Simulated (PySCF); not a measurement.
## Static response to an electric field

Species: Fe(SbH3)(CO)4, C₄H₃FeO₄Sb (singlet state).
Structure used (PBE0-D3(BJ)/def2-SVP), in Å, numbered top down from 1:
```xyz
13
C4H3FeO4Sb angstrom
Fe     0.003    0.005   -0.605
Sb    -0.016   -0.039    1.872
H      0.816    1.162    2.738
H      0.610   -1.382    2.701
H     -1.490    0.070    2.709
C      0.024    0.039   -2.361
O      0.039    0.058   -3.505
C      1.780    0.001   -0.563
O      2.929    0.001   -0.568
C     -0.878    1.550   -0.555
O     -1.442    2.550   -0.550
C     -0.888   -1.535   -0.622
O     -1.456   -2.531   -0.668
```

Level: PBE0/def2-SVPD (PySCF), static field, nuclei fixed, core orbitals frozen in the response. The polarisability tensor in these axes (au):

```
x   121.12   0.05  -0.29
y     0.05 121.50  -0.30
z    -0.29  -0.30 148.53
```

**Question.** What are the eigenvalues, a third of the trace, and Δα (Δα² = ½Σ(αi − αj)² over the three pairs)?

**Answer.** Principal values 121.11, 121.51 and 148.54 au; mean 130.39 au = 19.32 Å³ = 21.50 × 10⁻⁴⁰ C²·m²/J; Δα = 27.23 au (21 % of the mean).

**Question.** What is the dipole moment, and where does it point?

**Answer.** (-0.04, -0.07, 3.87) D, 3.87 D in size, pointing from the negative to the positive side. Measured along this direction, the outermost atoms are O7 at the negative end and H5, H4 and H3 at the positive end.

**Question.** Refractivity n − 1 of an ideal gas of it at 500 K and 1 atm, from the electronic α?

**Answer.** N = p/kT = 1.4678 × 10¹⁹ cm⁻³, so n − 1 = 2π × N × 19.32 × 10⁻²⁴ cm³ = 1782 × 10⁻⁶ at long wavelengths.

**Question.** What depolarisation ratio follows for Rayleigh scattering of linearly polarised light, taking the static tensor?

**Answer.** ρ = 3Δα²/(45ᾱ² + 4Δα²) = 2225.0/(765030 + 2966.7) = 0.0029.

**Question.** In a dilute gas of rigid molecules at 400 K, how does the orientational term μ²/3kT compare with the electronic polarisability?

**Answer.** In Gaussian units μ²/3kT = 90.57 Å³ against 19.32 Å³, a ratio of 4.69; the Debye molar polarisation (4π/3)N_A(α + μ²/3kT) is 277.2 cm³/mol, leaving out the vibrational part.

**Question.** Form Σ f/ω² (atomic units) for the 15 lowest TDDFT singlets, given as eV and f, and set it beside the mean polarisability, which is this sum over all singlets: 3.15, 0.0000; 3.17, 0.0000; 3.75, 0.0000; 3.95, 0.0004; 3.95, 0.0004; 4.07, 0.0385; 4.14, 0.0001; 4.14, 0.0001; 4.71, 0.0002; 4.85, 0.0133; 4.86, 0.0140; 4.99, 0.0038; 5.00, 0.0031; 5.04, 0.0001; 5.16, 0.0001.

**Answer.** They add up to 2.85 au, 2.2 % of the 130.39 au; the largest single term is 1.72 au, from the state at 4.07 eV. Terms in order: 0.00, 0.00, 0.00, 0.02, 0.02, 1.72, 0.01, 0.01, 0.01, 0.42, 0.44, 0.11, 0.09, 0.00, 0.00 au. Higher excitations give the rest. The strengths listed sum to 0.074.

Isolated species at its PBE0-D3(BJ)/def2-SVP geometry, gas phase. Atoms past krypton carry effective core potentials; spin–orbit coupling is left out.

Timing: the TDDFT PBE0/def2-SVPD run behind this (13 atoms in its input) took 9 min (wall time) on one thread of Arm Neoverse V2, with a peak memory of 1.4 GiB. The host was shared with other jobs, which can slow a run.
